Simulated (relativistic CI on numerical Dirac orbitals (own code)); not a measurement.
**Forbidden transitions in Pa77+**

These numbers are calculated, not measured: Dirac-Coulomb-Breit CI, separate exchange-only KLI orbitals for each configuration, a model potential for QED, unscaled Slater integrals (own radial code, finite nucleus).

CI space (outside the closed core [Ne]): 3s²3p², 3s²3p3d, 3s3p³, 3s²3d², 3p⁴, 3s3p²3d, 3p²3d², 3s3p3d², 3p³3d, 3s²3d4s, 3s²3d4p, 3s²3p4s, 3s3p3d4s, 3p³4s, 3s²3p4p, 3s3p3d4p. Levels of other configurations are missing.

| λ vac (Å) | Lower | Upper | Type | A (s⁻¹) | gf | Branching (%) |
| --- | --- | --- | --- | --- | --- | --- |
| 12.120 | 3s²3p² ³P1 [2] | 3s²3p² ¹S0 [15] | M1 | 9.01e+09 | 1.98e-04 | 44.5 |
| 12.258 | 3s²3p² ¹D2 [3] | 3s²3p² ¹S0 [15] | E2 | 7.28e+08 | 1.64e-05 | 3.6 |
| 12.443 | 3s²3p² ³P1 [2] | 3s²3p² ³P2 [14] | M1 | 4.25e+09 | 4.93e-04 | 15.6 |
| 12.573 | 3s²3p² ³P0 [1] | 3s²3p² ¹D2 [3] | E2 | 2.57e+08 | 3.05e-05 | 100.0 |
| 12.589 | 3s²3p² ¹D2 [3] | 3s²3p² ³P2 [14] | M1 | 4.22e+09 | 5.01e-04 | 15.5 |
| 12.722 | 3s²3p² ³P0 [1] | 3s²3p² ³P1 [2] | M1 | 5.48e+09 | 3.99e-04 | 100.0 |
| 12.873 | 3s²3p3d ³F°3 [9] | 3s²3p3d ³F°4 [30] | M1 | 4.20e+09 | 9.39e-04 | 41.0 |
| 13.144 | 3s3p²3d ³D1 [10] | 3s3p²3d ⁵D0 [27] | M1 | 4.37e+09 | 1.13e-04 | 2.4 |
| 13.452 | 3s3p²3d ³D3 [12] | 3s3p²3d ⁵D4 [48] | M1 | 4.33e+09 | 1.06e-03 | 6.0 |

Terms are leading LS components. Brackets give the number of a level in order of energy, since labels repeat. The list gives strong lines, with weight on those to low levels, among the lowest 200 of 552 levels, so that lines to higher ones, which can be the strongest, are missing. Levels whose partners in the same complex of configurations lie outside the list can be far off, and so can their lines. Rates are taken at the computed energies, electric ones in the length gauge.

At this charge energies of transitions that change n are usually good to better than 1 %, and those within a shell (Δn = 0) to a few per cent.

LS names give the leading component of a level, which can be under half, so a name can repeat, a term be missing and a line seem to break the LS rules.

Timing: the calculation behind this took 1.2 s of wall time on one thread (processor not recorded).
